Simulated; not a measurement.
## Which is lower?

The two ends of one reaction step of CH4AlClO, singlet (PBE0-D4/def2-TZVP).

A:

```json
{"atom": "Al1", "x (Å)": "-0.5030", "y (Å)": "0.6371", "z (Å)": "-0.0723"}
{"atom": "C2", "x (Å)": "0.8390", "y (Å)": "-0.6155", "z (Å)": "0.5430"}
{"atom": "O3", "x (Å)": "-1.4327", "y (Å)": "0.4638", "z (Å)": "-1.4728"}
{"atom": "H4", "x (Å)": "-1.3603", "y (Å)": "-0.2806", "z (Å)": "-2.0671"}
{"atom": "Cl5", "x (Å)": "-0.8954", "y (Å)": "2.3770", "z (Å)": "1.0252"}
{"atom": "H6", "x (Å)": "0.6095", "y (Å)": "-0.9562", "z (Å)": "1.5567"}
{"atom": "H7", "x (Å)": "1.8193", "y (Å)": "-0.1319", "z (Å)": "0.5882"}
{"atom": "H8", "x (Å)": "0.9235", "y (Å)": "-1.4937", "z (Å)": "-0.1008"}
```

B:

```json
{"atom": "Al1", "x (Å)": "-1.1262", "y (Å)": "1.2002", "z (Å)": "-0.3690"}
{"atom": "C2", "x (Å)": "0.6884", "y (Å)": "-0.8057", "z (Å)": "0.1605"}
{"atom": "O3", "x (Å)": "-1.7871", "y (Å)": "0.6590", "z (Å)": "-1.7155"}
{"atom": "H4", "x (Å)": "-0.0125", "y (Å)": "-0.7436", "z (Å)": "-0.6878"}
{"atom": "Cl5", "x (Å)": "-0.5697", "y (Å)": "2.2632", "z (Å)": "1.3149"}
{"atom": "H6", "x (Å)": "0.1680", "y (Å)": "-0.8505", "z (Å)": "1.1184"}
{"atom": "H7", "x (Å)": "1.4052", "y (Å)": "0.0171", "z (Å)": "0.1595"}
{"atom": "H8", "x (Å)": "1.2338", "y (Å)": "-1.7395", "z (Å)": "0.0191"}
```

Computed with an electronic-structure code (basis: def2-TZVPP); correlated methods freeze the cores. B3LYP uses VWN-RPA correlation.

(1) Which structure is lower at CCSD(T), and by how much? (An estimate is asked for; the value comes from the calculation.)

The T1 diagnostic stays at or below 0.020.

## Answers

(1) Computed: A, by 57.65 kcal/mol (electronic energy, against the other). By their contacts, A is CH₄AlClO ([CH3][Al]([OH])[Cl]) and B is a complex of AlClO + CH₄.

All methods give the same order:

```
      method  E(B) − E(A) (kcal/mol)
       SPW92                   55.93
      PBE-D4                   51.83
     BLYP-D4                   49.37
   r2SCAN-D4                   56.59
      B97M-V                   57.49
     PBE0-D4                   59.30
    B3LYP-D4                   55.96
  r2SCAN0-D4                   61.85
    BHLYP-D4                   63.50
CAM-B3LYP-D4                   59.72
     wB97X-V                   60.50
     wB97M-V                   59.37
      B2PLYP                   55.35
    PBE-QIDH                   60.79
  RPA on PBE                   53.98
          HF                   70.45
         MP2                   55.39
        CCSD                   60.82
     CCSD(T)                   57.65
```

Labels in which every atom is bracketed show which atoms are joined, not bond orders.

For scale, one of the runs: CCSD(T)/def2-TZVPP, 202 basis functions, launched by `dft run in.yaml --threads 4 --pin off --events-out ev --progress --plain --max-ram 9574MiB`. Time: 47 s of wall clock on 4 CPU threads of an Arm Neoverse V1; the host was shared. Peak host memory: 2.4 GiB.
